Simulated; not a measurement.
The gradient vanishes at this geometry of [Al(Me)(OH)]+ (point group Cs).

```xyz
7

Al    -0.2817    -1.3599    -0.6051
C     -0.0980     0.8767    -0.4901
H     -0.8154     1.2360     0.2523
H     -0.4491     0.8400    -1.5411
H      0.9587     1.1097    -0.3344
O      0.2077    -1.6473     0.9971
H      0.4778    -1.0552     1.7213
```
Charge +1, spin multiplicity 3.

Q: A frequency calculation with PBE/def2-TZVP, unrestricted follows. What does it show?

A: First-order saddle, 72i cm⁻¹. Vibrational wavenumbers (cm⁻¹): 72i, 162, 192, 273, 369, 462, 584, 794, 964, 1288, 1364, 2914, 3097, 3174, 3718. The lowest imaginary mode moves mainly H4, H5, H3. Stepping along it and relaxing lowers the energy by 1.28 kJ/mol: the bonds are kept, in a shape that is bent, 97° (that point against this one: sorted bond angles differing by up to 17°; H–C–Al–O torsions 0/120/121° against 63/65/179°), and the point group is then Cs (minimum). At this level the state lies 294.6 kJ/mol above the end found at multiplicity 1. At this point <S²> = 2.00.
